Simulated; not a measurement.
Reactions of H8N2OSi2 (`N[SiH2]N[SiH2]O`).

Calculated with an electronic-structure code (gas phase, PBE0-D4/def2-TZVP geometries, no zero-point term in ΔE). CCSD(T)/CBS is the MP2 limit (def2-TZVPP, def2-QZVPP) plus CCSD(T) − MP2 in def2-TZVPP, frozen cores. This one scheme is used for every species, atoms too. Functionals use def2-TZVPP. No spin–orbit coupling; open shells (•) take unrestricted orbitals. Spin–orbit coupling would lower the free atoms: a little for O, Si. One conformer a species, not always the lowest.

| reaction | PBE0-D4 (eV) |
| --- | --- |
| `N[SiH2]N[SiH2]O` + propane → `CCC[SiH2]O` + `N[SiH2]N` | 0.83 |
| `N[SiH2]N[SiH2]O` + `N[Si]F` → `N[SiH2]N[SiH](N)O` + `F[SiH]` | 0.62 |
| `N[SiH2]N[SiH2]O` → 8 H• + 2 N• + O• + 2 Si• | 46.40 |
| `N[SiH2]N[SiH2]O` + CH₄ → `C[SiH2]N[SiH2]O` + NH₃ | 0.63 |
| `N[SiH2]N[SiH2]O` + HCl → `O[SiH2]N[SiH2]Cl` + NH₃ | -0.54 |
| `N[SiH2]N[SiH2]O` → `[NH][SiH2]O`• + `N[SiH2]`• | 4.92 |
| `N[SiH2]N[SiH2]O` + ethylene → `C=C[SiH2]N[SiH2]O` + NH₃ | 0.55 |
| `N[SiH2]N[SiH2]O` → `[NH][SiH2]N`• + `O[SiH2]`• | 5.03 |
| `N[SiH2]N[SiH2]O` + `[SiH3]S` → `O[SiH2]S[SiH3]` + `N[SiH2]N` | -0.06 |
| `N[SiH2]N[SiH2]O` + HCl → `N[SiH2]N[SiH2]Cl` + H₂O | -0.12 |

(1) Give the CCSD(T)/CBS values in the same order. (Estimate.)

Largest T1 diagnostic: 0.015, for `N[SiH2]`•.

Results:

(1) The program gave: 0.88, 0.61, 47.16, 0.67, -0.51, 5.21, 0.60, 5.32, 0.01, -0.07 eV.

Wall-clock times of runs on species here (2 to 15 atoms): PBE0-D4/def2-TZVPP single point (22 runs), 0.2 to 7 s each on 2 to 4 threads, plus one NVIDIA H100 GPU for 3 of the runs; PBE0-D4/def2-TZVP vibrational analysis (14 runs), 0.8 s to 2 min each on 2 threads. They ran on various AMD EPYC, Arm Neoverse and Intel Xeon processors (where recorded). Some hosts and some GPUs were shared, so the times are rough. The program was a development build.
